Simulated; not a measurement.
Results of a calculation; reference values are marked as such.
All-electron atom: the lutetium ion Lu2+ in [Xe] 4f14 6s1 (the NIST ground configuration). Level of theory: Dirac Kohn-Sham, revPBE, spin-unpolarised, spherical densities, finite nucleus; Fermi nuclear charge, rms radius 5.37 fm (a radial shooting solver on a logarithmic mesh with Libxc functionals).

X-ray form factor f0, the Fourier transform of the density (f0(0) = 69):

sin(theta)/lambda (1/angstrom)  f0 (electrons)
0.05                                    68.235
0.1                                     66.175
0.15                                    63.310
0.2                                     60.050
0.25                                    56.641
0.3                                     53.236
0.4                                     46.843
0.5                                     41.322
0.6                                     36.669
0.8                                     29.336
1                                       23.995
1.25                                    19.539
1.5                                     16.775
2                                       13.269

Cost: the calculation behind this needed 0.25 s of wall time on one thread (processor not recorded).
